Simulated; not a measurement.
Harmonic frequencies (cm⁻¹) at PBE0-D4/def2-TZVP from the program: 42, 52, 98, 243, 362, 480, 492, 587, 640, 658, 676, 763, 889, 932, 1149, 1212, 1333, 1437, 1441, 1647, 1835, 2553, 3028, 3096, 3127, 3577, 3669.

Each molecule was computed in one conformer, which needn't be the lowest.

(1) Which molecule is it?
A. `[CH3][AlH][BH]N`
B. `CN[BH][AlH2]`
C. `[BH2][Al]([CH3])[NH2]`
D. `CB[NH][AlH2]`

## Answers

(1) A.

Wall-clock times of runs on species here: PBE0-D4/def2-TZVP vibrational analysis (4 runs), 2.2 to 4.4 min each. They ran on 2 threads of various Arm Neoverse and Intel Xeon processors. Shared hosts; development build.
